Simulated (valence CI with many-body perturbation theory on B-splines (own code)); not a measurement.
## E1 line list for Th XXVIII

Level of theory: valence CI with perturbative core correlation (CI+MBPT): three valence electrons over a frozen Dirac-Fock core [Kr] 4d10 4f14, radial functions for each j: 11 s, 11 p, 10 d, 8 f, 5 g, 2 h, with the one-electron correlation potential Σ1, the two-electron term Σ2, the three-electron term Σ3, Breit, model QED; selected CI, second order for the rest, scaled by the run's own slope (own B-spline code, finite nucleus).

No measured spectrum was set against this ion. As an estimate, large intervals hold to a few tenths of a per cent, small ones and those within an open d or f shell to about a per cent. The list stops below the first excitations out of the core.

Lines 1 to 9 of 9 in falling wavelength, among levels below 140.33 eV, chosen from the strongest by gf and those to the six lowest levels. Wavelengths and rates use the calculated energies. Electric multipoles are in the length gauge with retardation, E1 and E2 with the static RPA response of the core. Weak lines are less certain than strong ones. Lines between different terms over intervals too small for the method are left out, as are lines whose strength nearly cancels. The highest levels of a list are the least certain.

Levels are named by their leading jj configuration (3d3/2^4 stands for four electrons in 3d with j = 3/2), which in mixed levels can hold well under half, so a name can repeat and another be missing. Letters in brackets count levels of one name in rising energy.

| λ vac (Å) | Upper | Lower | A (s⁻¹) | S (a.u.) with core polarisation | S without |
| --- | --- | --- | --- | --- | --- |
| 6838 | (5s 5p1/2^2) J=1/2 | (5s^2 5p3/2) J=3/2 | 4.77e+03 | 1.50e-03 | 1.81e-03 |
| 225.8 | (5s 5p1/2 5p3/2) J=3/2 [a] | (5s^2 5p3/2) J=3/2 | 1.64e+09 | 3.72e-02 | 4.50e-02 |
| 207.1 | (5s 5p1/2 5p3/2) J=5/2 | (5s^2 5p3/2) J=3/2 | 9.52e+09 | 2.51e-01 | 3.04e-01 |
| 198.2 | (5s 5p1/2^2) J=1/2 | (5s^2 5p1/2) J=1/2 | 2.06e+10 | 1.58e-01 | 1.91e-01 |
| 186.8 | (5s 5p1/2 5p3/2) J=3/2 [b] | (5s^2 5p3/2) J=3/2 | 1.30e+10 | 1.67e-01 | 2.01e-01 |
| 184.2 | (5s 5p1/2 5p3/2) J=1/2 | (5s^2 5p3/2) J=3/2 | 1.70e+10 | 1.05e-01 | 1.27e-01 |
| 107.2 | (5s 5p1/2 5p3/2) J=3/2 [a] | (5s^2 5p1/2) J=1/2 | 2.14e+09 | 5.20e-03 | 6.20e-03 |
| 97.55 | (5s 5p1/2 5p3/2) J=3/2 [b] | (5s^2 5p1/2) J=1/2 | 2.36e+11 | 4.32e-01 | 5.15e-01 |
| 96.83 | (5s 5p1/2 5p3/2) J=1/2 | (5s^2 5p1/2) J=1/2 | 4.12e+11 | 3.69e-01 | 4.40e-01 |

Timing: the calculation behind this took 79 s (wall time) on one thread of Intel Xeon Platinum 8488C (Sapphire Rapids). The host was shared with other jobs.
